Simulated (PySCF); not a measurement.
Match the calculated data to a structure.

All candidates are C8H12.

- 13C NMR: chemical shifts (computed TMS as zero) by class: 159.0 (1 C), 119.4 (1 C), 47.8 (1 C), 37.3 (1 C), 26.4 (1 C), 15.8 (1 C), 4.1 (2 C) ppm [GIAO PBE0/pcSseg-1]
- UV, strongest line: among the 6 lowest singlet transitions: S3 at 7.10 eV (175 nm, f = 0.128) [TDDFT PBE0/def2-SVPD]
- Rotational structure: rotational constants A, B, C: 3.624, 1.437, 1.148 GHz [GFN2-xTB]
- 1H NMR: chemical shifts (computed TMS as zero) by class: 5.24 (1 H), 5.14 (1 H), 2.15 (2 H), 1.80 (2 H), 1.27 (1 H), 1.15 (3 H), 1.13 (1 H), 0.23 (1 H) ppm [GIAO PBE0/pcSseg-1]
- UV, first state: lowest singlet excitation: 6.29 eV (197 nm, f = 0.033) [TDDFT PBE0/def2-SVPD]
- Triplet: lowest triplet excitation (Tamm–Dancoff): 4.35 eV [TDA PBE0/def2-SVPD]
- Dipole: 0.58 D [PBE0/def2-SVPD]
- Polarisability: 89.8 au [PBE0/def2-SVPD]

The electronic properties come from PySCF, for the isolated species, density fitting. Levels stand in brackets. One conformer (not necessarily the lowest) at the GFN2-xTB geometry, without solvent, vibrations or thermal averaging. NMR values are class means; diastereotopic atoms form classes of their own.

**Question.** Which candidate is it?
A. `CC1=CCC=C[C@H]1C`
B. `C=C(C)/C=C\C(=C)C`
C. `C#CCC1CCCC1`
D. `C=C(CC)[C@H]1[C@@H]2C[C@@H]21`

**Answer.** D. It is `C=C(CC)[C@H]1[C@@H]2C[C@@H]21`. Numbering: `[CH2:1]=[C:2]([CH2:3][CH3:4])[C@H:5]1[C@@H:6]2[CH2:7][C@H:8]12`. Its formula, C8H12, gives 3 degrees of unsaturation: 2 rings and 1 π bond in the structure found. 8 carbons fall into 7 classes; from least to most shielded: fully substituted alkene carbon [C2] (159.0 ppm), terminal =CH2 carbon [C1] (119.4 ppm), allylic carbon [C5] (47.8 ppm), allylic carbon [C3] (37.3 ppm), three-membered-ring carbon [C7] (26.4 ppm), methyl carbon [C4] (15.8 ppm), sp3 carbon at a ring junction [C6/C8] (4.1 ppm, 2 C). Hydrogen classes from least to most shielded: 1 H on a terminal =CH2 carbon, C1 (5.24 ppm), 1 H on a terminal =CH2 carbon, C1 (5.14 ppm), 2 H on an allylic carbon, C3 (2.15 ppm), 2 H on 2 like atoms (sp3 carbon at a ring junction), C6/C8 (1.80 ppm), 1 H on an allylic carbon, C5 (1.27 ppm), 3 H on a methyl carbon, C4 (1.15 ppm, a mean of values up to 0.7 ppm apart in this geometry), 1 H on a three-membered-ring carbon, C7 (1.13 ppm), 1 H on a three-membered-ring carbon, C7 (0.23 ppm). The optimised geometry has point group C1 and is an asymmetric top.

The others, at the same levels:
- `C=C(C)/C=C\C(=C)C` fails: it has 4 carbon classes against 7; its computed 13C shifts are 153.8 (2 C), 140.5 (2 C), 121.1 (2 C), 25.0 (2 C) ppm, 1H shifts are 6.62 (2 H), 5.42 (2 H), 5.15 (2 H), 2.07 (6 H) ppm and lowest singlet excitation is 5.00 eV (248 nm, f = 0.322) (against 6.29 eV).
- `C#CCC1CCCC1` fails: it has 6 carbon classes against 7; its computed 13C shifts are 88.8 (1 C), 75.7 (1 C), 38.9 (1 C), 33.7 (2 C), 31.8 (2 C), 26.4 (1 C) ppm, 1H shifts are 2.45 (2 H), 2.07 (1 H), 1.81 (2 H), 1.77 (2 H), 1.75 (2 H), 1.59 (2 H), 1.26 (1 H) ppm and rotational constant A is 3.339 GHz (against 3.624 GHz).
- `CC1=CCC=C[C@H]1C` fails: it has 8 carbon classes against 7; its computed 13C shifts are 146.4 (1 C), 140.1 (1 C), 132.1 (1 C), 126.7 (1 C), 39.6 (1 C), 31.7 (1 C), 25.0 (1 C), 22.6 (1 C) ppm, 1H shifts are 6.20 (1 H), 6.05 (1 H), 5.79 (1 H), 2.90 (1 H), 2.72 (1 H), 2.50 (1 H), 1.90 (3 H), 1.06 (3 H) ppm and rotational constant A is 2.811 GHz (against 3.624 GHz).

Each candidate is one conformer, not necessarily the lowest. Dipoles, sizes and rotational constants follow the conformer. The torsions of the flexible species, by atom-mapped SMILES:
- `[CH2:1]=[C:2]([CH2:3][CH3:4])[C@H:5]1[C@@H:6]2[CH2:7][C@H:8]12`: C1–C2–C3–C4 -117°, C1–C2–C5–C6 -116°
- `[CH2:1]=[C:2]([CH3:3])/[CH:4]=[CH:5]\[C:6](=[CH2:7])[CH3:8]`: C1–C2–C4–C5 -131°, C4–C5–C6–C7 -133°

The conformers of `C#CCC1CCCC1` aren't listed.

Wall-clock times with 20 atoms in the input: PBE0/pcSseg-1 NMR shielding (4 runs), 22 to 99 s each; TDDFT PBE0/def2-SVPD (2 runs), 50 s to 1.7 min each. They ran on one thread of various Arm Neoverse and Intel Xeon processors (where recorded). This isn't a like-for-like benchmark. Some hosts were shared with other jobs, which can slow a run.
